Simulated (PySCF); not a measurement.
# A small calculation by hand: dipole moment from atomic charges

In(Cl)(OH)2(OH2) (ClH4InO3), SMILES O.[OH][In]([OH])[Cl] (of its parts, which are bonded in the computed structure), neutral, multiplicity 1. Atoms are numbered in the order given.

```xyz
9

In    -0.0629    -0.1836     0.0000
Cl     2.2221     0.3440     0.0000
O     -1.0467    -0.6192     1.6928
H     -0.4813    -0.8275     2.4437
O     -1.0467    -0.6192    -1.6928
H     -0.4813    -0.8275    -2.4437
O     -1.6012     1.5359     0.0000
H     -2.0864     1.2114    -0.7785
H     -2.0864     1.2114     0.7785
```

Coordinates come from a PBE0-D3(BJ)/def2-SVP optimisation. The geometry has at least one imaginary mode, so it is a saddle point at that level. The structure was generated by enumeration; whether it is a known compound was not checked. The def2 effective core potentials stand for the cores of In; spin–orbit coupling is left out. One conformer was computed; it need not be the lowest.

Charges (e) from PBE/def2-TZVP (PySCF):

```tsv
atom	Mulliken	ESP fit
In1	0.856	0.795
Cl2	-0.361	-0.320
O3	-0.650	-0.695
H4	0.309	0.362
O5	-0.650	-0.695
H6	0.309	0.362
O7	-0.530	-0.631
H8	0.357	0.411
H9	0.357	0.411
```

The dipole moment of the full density is 1.54 D.

What dipole moment does each set of point charges give, and which comes closer to that of the density?


μ = Σ q r, and 1 e Å = 4.8032 D.
Mulliken: Σ q r = (-0.434, 0.063, 0.000) e Å, |μ| = 2.11 D.
ESP fit: Σ q r = (-0.359, 0.032, 0.000) e Å, |μ| = 1.73 D.
ESP fit comes closer in size. Point charges leave out the atoms' own dipoles (lone pairs, polarised bonds); fits to the potential absorb them, partitions of the density don't.
